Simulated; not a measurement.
Values are calculated unless marked as measured or tabulated.
Ra, configuration [Rn] 7s2.

Code: a radial shooting solver on a logarithmic mesh with Libxc functionals. Model: Dirac Kohn-Sham, PBE, spin-unpolarised, spherical densities, point nucleus.

Energy parts (Ry):
| part | energy |
|---|---|
| total | -50100.5478 |
| kinetic | 60102.2001 |
| electron-nucleus | -128221.9879 |
| Hartree | 18902.6563 |
| exchange-correlation | -883.4163 |

Orbitals (lengths in bohr, moments of r in powers of bohr; <r^-3> diverges for s and p1/2; r(max) is where P^2 peaks):
1s1/2: occ. 2; eigenvalue (Ry) -7645.562; r(max) 0.008768; <r> 0.01455; <r^2> 0.0002958; small-component weight 1.15e-01
2s1/2: occ. 2; eigenvalue (Ry) -1403.553; r(max) 0.05186; <r> 0.06041; <r^2> 0.004392; small-component weight 2.69e-02
2p1/2: occ. 2; eigenvalue (Ry) -1351.091; r(max) 0.03743; <r> 0.04921; <r^2> 0.003055; small-component weight 2.70e-02
2p3/2: occ. 4; eigenvalue (Ry) -1124.959; r(max) 0.04586; <r^-3> 30080; <r> 0.05890; <r^2> 0.004227; small-component weight 2.32e-02
3s1/2: occ. 2; eigenvalue (Ry) -348.0661; r(max) 0.1461; <r> 0.1571; <r^2> 0.02841; small-component weight 9.16e-03
3p1/2: occ. 2; eigenvalue (Ry) -324.3299; r(max) 0.1356; <r> 0.1480; <r^2> 0.02565; small-component weight 9.10e-03
3p3/2: occ. 4; eigenvalue (Ry) -272.8524; r(max) 0.1525; <r^-3> 7319; <r> 0.1655; <r^2> 0.03185; small-component weight 8.00e-03
3d3/2: occ. 4; eigenvalue (Ry) -234.7897; r(max) 0.1177; <r^-3> 1296; <r> 0.1431; <r^2> 0.02405; small-component weight 7.89e-03
3d5/2: occ. 6; eigenvalue (Ry) -224.1211; r(max) 0.1223; <r^-3> 1022; <r> 0.1484; <r^2> 0.02571; small-component weight 7.60e-03
4s1/2: occ. 2; eigenvalue (Ry) -85.37069; r(max) 0.3264; <r> 0.3436; <r^2> 0.1334; small-component weight 3.26e-03
4p1/2: occ. 2; eigenvalue (Ry) -74.84164; r(max) 0.3229; <r> 0.3429; <r^2> 0.1340; small-component weight 3.16e-03
4p3/2: occ. 4; eigenvalue (Ry) -61.73732; r(max) 0.3561; <r^-3> 1879; <r> 0.3786; <r^2> 0.1628; small-component weight 2.73e-03
4d3/2: occ. 4; eigenvalue (Ry) -44.82989; r(max) 0.3450; <r^-3> 308.2; <r> 0.3779; <r^2> 0.1647; small-component weight 2.52e-03
4d5/2: occ. 6; eigenvalue (Ry) -42.39715; r(max) 0.3548; <r^-3> 236.9; <r> 0.3888; <r^2> 0.1742; small-component weight 2.42e-03
4f5/2: occ. 6; eigenvalue (Ry) -20.26837; r(max) 0.3060; <r^-3> 56.29; <r> 0.3850; <r^2> 0.1749; small-component weight 2.07e-03
4f7/2: occ. 8; eigenvalue (Ry) -19.66355; r(max) 0.3103; <r^-3> 52.96; <r> 0.3907; <r^2> 0.1799; small-component weight 2.03e-03
5s1/2: occ. 2; eigenvalue (Ry) -17.73557; r(max) 0.6897; <r> 0.7323; <r^2> 0.5997; small-component weight 9.83e-04
5p1/2: occ. 2; eigenvalue (Ry) -13.82659; r(max) 0.7143; <r> 0.7682; <r^2> 0.6631; small-component weight 8.92e-04
5p3/2: occ. 4; eigenvalue (Ry) -10.95374; r(max) 0.7869; <r^-3> 409.2; <r> 0.8495; <r^2> 0.8106; small-component weight 7.52e-04
5d3/2: occ. 4; eigenvalue (Ry) -5.29789; r(max) 0.8679; <r^-3> 52.63; <r> 0.9793; <r^2> 1.093; small-component weight 5.66e-04
5d5/2: occ. 6; eigenvalue (Ry) -4.89032; r(max) 0.8931; <r^-3> 39.83; <r> 1.010; <r^2> 1.163; small-component weight 5.36e-04
6s1/2: occ. 2; eigenvalue (Ry) -2.55311; r(max) 1.521; <r> 1.678; <r^2> 3.150; small-component weight 2.17e-04
6p1/2: occ. 2; eigenvalue (Ry) -1.52242; r(max) 1.689; <r> 1.917; <r^2> 4.143; small-component weight 1.65e-04
6p3/2: occ. 4; eigenvalue (Ry) -1.10913; r(max) 1.897; <r^-3> 56.49; <r> 2.177; <r^2> 5.359; small-component weight 1.28e-04
7s1/2: occ. 2; eigenvalue (Ry) -0.24116; r(max) 4.093; <r> 4.744; <r^2> 25.44; small-component weight 2.54e-05

The highest occupied level is 7s1/2 at -3.281 eV. For comparison, the ionisation energy in NIST's Atomic Spectra Database is 5.278 eV (measured). In exact Kohn-Sham theory the highest level is minus the ionisation energy, but local and semilocal functionals leave it too shallow, through self-interaction and a potential that decays too fast; potentials with the right tail come closer. Summed over all electrons, <r^2> = 109.9 bohr^2, which gives a Langevin (diamagnetic) susceptibility term of -87 x 10^-6 cm^3/mol.

The run behind this took 0.27 s of wall time on one thread (processor not recorded).
